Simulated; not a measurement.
```yaml
crystal:
  periodic: [true, true, true]
  atoms:
    - {symbol: C, position_ang: [0.137671, -2.586436, -0.242495]}
    - {symbol: C, position_ang: [-0.209453, -1.110204, -0.320353]}
    - {symbol: C, position_ang: [-0.614932, -0.556900, 1.041491]}
    - {symbol: C, position_ang: [-0.938870, 0.929054, 0.984773]}
    - {symbol: C, position_ang: [0.217277, 1.730964, 0.411467]}
    - {symbol: O, position_ang: [-0.063848, 3.117327, 0.374486]}
    - {symbol: C, position_ang: [0.620300, 1.193568, -0.951323]}
    - {symbol: C, position_ang: [0.943136, -0.292572, -0.893238]}
    - {symbol: H, position_ang: [0.402665, -2.986143, -1.224828]}
    - {symbol: H, position_ang: [-0.699725, -3.173158, 0.144147]}
    - {symbol: H, position_ang: [0.991563, -2.748308, 0.423002]}
    - {symbol: H, position_ang: [-1.068871, -0.992473, -0.996372]}
    - {symbol: H, position_ang: [0.209696, -0.722608, 1.747709]}
    - {symbol: H, position_ang: [-1.470746, -1.115627, 1.433269]}
    - {symbol: H, position_ang: [-1.190385, 1.315603, 1.976079]}
    - {symbol: H, position_ang: [-1.820828, 1.087111, 0.347896]}
    - {symbol: H, position_ang: [1.074642, 1.641847, 1.089746]}
    - {symbol: H, position_ang: [-0.814476, 3.251014, -0.211771]}
    - {symbol: H, position_ang: [1.471110, 1.767129, -1.328840]}
    - {symbol: H, position_ang: [-0.211633, 1.360120, -1.650317]}
    - {symbol: H, position_ang: [1.830335, -0.447665, -0.264717]}
    - {symbol: H, position_ang: [1.205369, -0.661624, -1.889790]}
basis:
  gaussian: {orbitals: def2-mTZVPP, point_charges: [{charge: 0.50, position_ang: [5.169, 0.160, 0.932]}]}
hamiltonian: {xc: {name: LC-wPBE}}
scf: {lower_state_search: light}
output: {forces: true}
```

```sh
$ dft run in.yaml --threads 2 --pin off --events-out ev --progress --plain --max-ram 22528MiB --backend cpu
```

Shortened log:

```
Error: YAML parse error: error: line 2 column 3: crystal: missing field `lattice` (a structure is typed as `lattice` and `atoms`, a molecule's as `atoms` in Å alone, or read from a run's directory, `checkpoint`)
 --> <input>:2:3
1 | crystal:
2 |   periodic: [true, true, true]
3 |   atoms:
4 |     - {symbol: C, position_ang: [0.137671, -2.586436, -0.242495]}
```

**Question.** What is wrong with this run?

**Answer.** The molecule is marked periodic without a cell. The program refused the input.
